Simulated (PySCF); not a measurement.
C2H4BrFO.
Atom-mapped SMILES: `[OH:1][CH2:2][C@@H:3]([F:4])[Br:5]` (hydrogens: H6 on O1; H7, H8 on C2; H9 on C3)

Computed by this run: PBE0-D3(BJ)/def2-SVP geometry optimisation, gas phase in PySCF 2.14.0; density fitting, grid level 1; the optimiser is geomeTRIC in internal coordinates, started from a GFN2-xTB structure.

Step 0: E = -76920.1246 eV
```
atom  x, y, z in Å  |  force x, y, z in eV/Å
O1     -1.5800   -0.0245    0.1288   -0.101  -0.058  -0.045
C2     -0.3208   -0.5512    0.4020   -0.168   0.677  -0.428
C3      0.8110    0.2958   -0.1758   -0.403  -0.027  -0.036
F4      0.7625    0.2581   -1.5341   -0.135  -0.039   0.012
Br5     0.6267    2.1615    0.3795    0.148  -0.217   0.013
H6     -1.6871    0.0865   -0.8249    0.162  -0.058   0.087
H7     -0.2257   -0.5828    1.4900    0.149  -0.091   0.236
H8     -0.2076   -1.5717    0.0014    0.185  -0.213  -0.044
H9      1.8027   -0.0482    0.1343    0.161   0.026   0.204
```

Step 1: E = -76920.1400 eV
```
atom  x, y, z in Å  |  force x, y, z in eV/Å
O1     -1.5905   -0.0479    0.0672    0.085  -0.012  -0.008
C2     -0.3231   -0.5178    0.3991   -0.408  -0.117   0.252
C3      0.7914    0.3115   -0.1929    0.085  -0.175   0.121
F4      0.6646    0.3395   -1.5442   -0.012   0.007   0.001
Br5     0.7392    2.1226    0.4983    0.030   0.128  -0.052
H6     -1.6562   -0.0323   -0.8943    0.024   0.033  -0.034
H7     -0.2421   -0.4893    1.4997    0.072  -0.025  -0.125
H8     -0.1860   -1.5785    0.0924    0.167   0.122  -0.085
H9      1.7845   -0.0841    0.0759   -0.043   0.038  -0.070
```

Q: Estimate the geometry and energy of step 2. (The exact step hangs on the optimiser's Hessian estimate; all steps are aligned on step 1, rigid shifts and turns removed.)

A: E = -76920.1515 eV, largest force 0.155 eV/Å
```
atom  x, y, z in Å  |  force x, y, z in eV/Å
O1     -1.5947   -0.0528    0.0663    0.070  -0.075   0.041
C2     -0.3326   -0.5233    0.4101   -0.139   0.066   0.018
C3      0.7827    0.3082   -0.1809    0.066  -0.014   0.080
F4      0.6489    0.3244   -1.5318   -0.030   0.000  -0.078
Br5     0.7448    2.1393    0.4746   -0.001  -0.014  -0.023
H6     -1.6375   -0.0080   -0.8961    0.018   0.028  -0.005
H7     -0.2460   -0.5121    1.5069   -0.005  -0.005  -0.012
H8     -0.1619   -1.5683    0.0756    0.021  -0.002  -0.035
H9      1.7779   -0.0840    0.0765    0.001   0.016   0.014
```

The energy changes by -0.0116 eV. The first-order estimate −F·Δx gives -0.0196 eV and the mean of the old and new forces, exact on a quadratic surface, -0.0116 eV. The step makes an angle of 63° with the force vector and moves no atom by more than 0.031 Å.

The cost below is that of the whole optimisation. On an Arm Neoverse N1 with one thread, no GPU (shared host), this took 38 s wall and 0.53 GiB of memory at its peak.
